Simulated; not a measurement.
Results of a calculation; reference values are marked as such.
All-electron atom: Bi XII in [Xe] 4f14 5d4. Level of theory: scalar-relativistic Kohn-Sham, BLYP, spin-polarised, spherical densities, point nucleus; open shells are filled with parallel spins first (spin-orbit coupling, left out, can overturn this in heavy ions) (a radial shooting solver on a logarithmic mesh with Libxc functionals).

Normalised radial functions P(r) = r R(r), r in bohr:

r,4f down
0.00165,0.0000
0.00189,0.0000
0.002183,0.0000
0.002521,0.0000
0.002911,0.0000
0.003362,0.0000
0.003883,0.0000
0.004449,0.0000
0.005138,0.0000
0.005934,0.0000
0.006853,0.0000
0.007914,0.0001
0.009067,0.0001
0.01047,0.0002
0.01209,0.0004
0.01397,0.0006
0.01613,0.0011
0.01848,0.0018
0.02134,0.0029
0.02465,0.0048
0.02846,0.0079
0.03287,0.0127
0.03766,0.0199
0.04349,0.0315
0.05023,0.0491
0.05801,0.0755
0.067,0.1139
0.07737,0.1685
0.08864,0.2389
0.1024,0.3376
0.1182,0.4642
0.1365,0.6191
0.1577,0.7989
0.1807,0.9832
0.2086,1.1789
0.241,1.3553
0.2783,1.4894
0.3214,1.5599
0.3682,1.5551
0.4252,1.4721
0.4911,1.3183
0.5672,1.1131
0.655,0.8822
0.7504,0.6646
0.8667,0.4569
1.001,0.2880
1.156,0.1646
1.335,0.0841
1.542,0.0378
1.766,0.0155
2.04,0.0051
2.356,0.0014
2.721,0.0003
3.142,0.0000
3.6,0.0000
4.157,0.0000
4.801,0.0000

4f down: eigenvalue -340.36 eV, 0 radial nodes, <r> = 0.436 bohr, 90 % of the charge inside 0.687 bohr.

Cost: the run behind this took 0.31 s on one thread of Arm Neoverse V2. The host was shared with other jobs.
